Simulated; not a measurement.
Reactions of `BBC=C`.

Isolated molecules relaxed with PBE0-D4/def2-TZVP; ΔE leaves out vibrations. CBS: MP2 limit from def2 TZ/QZ plus the TZ coupled-cluster correction, frozen cores. This one scheme is used for every species. Elements past krypton have def2 core potentials. For Br, I, Se outer-core shells are correlated without core-valence functions, which leaves a few kJ/mol of doubt a bond. Scalar relativity is left out up to krypton. One conformer a species, not always the lowest.

```
                                                  reaction  HF/CBS(def2) (eV)
                            `BBC=C` + HBr → `C=CBBr` + BH₃              -1.09
                            `BBC=C` + HCl → `C=CBCl` + BH₃              -1.20
                                       `BBC=C` → `BC(B)=C`              -0.34
                              `BBC=C` + HI → `C=CBI` + BH₃              -0.89
                             `BBC=C` + NH₃ → `BBN` + `C=C`              -1.11
                 `BBC=C` + `CC(=O)O` → `C=COC(C)=O` + `BB`               0.84
                            `BBC=C` + HCl → `BBCl` + `C=C`              -0.78
`BBC=C` + `F[Si](F)(F)[SeH]` → `C=C[Se][Si](F)(F)F` + `BB`               0.72
            `BBC=C` + `CC(O)[SeH]` → `B[Se]C(C)O` + `BC=C`              -1.13
                             `BBC=C` + H₂O → `BBO` + `C=C`              -1.18
```

Task: Give the CCSD(T)/CBS values in the same order. (Best estimate.)

Result: Computed: -1.05, -1.10, -0.25, -0.92, -1.07, 0.90, -0.72, 0.62, -1.28, -1.03 eV.

Largest T1 diagnostic: 0.015, for `CC(=O)O`.

Wall times of runs on species here (2 to 12 atoms): PBE0-D4/def2-TZVP relaxation (23 runs), 0.65 s to 4 min each on 2 to 4 threads, plus one NVIDIA H100 GPU for one of the runs; PBE0-D4/def2-TZVP vibrational analysis (20 runs), 0.8 s to 3.3 min each on 2 to 4 threads. They ran on various AMD EPYC, Arm Neoverse and Intel Xeon processors (where recorded). Some hosts and some GPUs were shared, and the program was a development build.
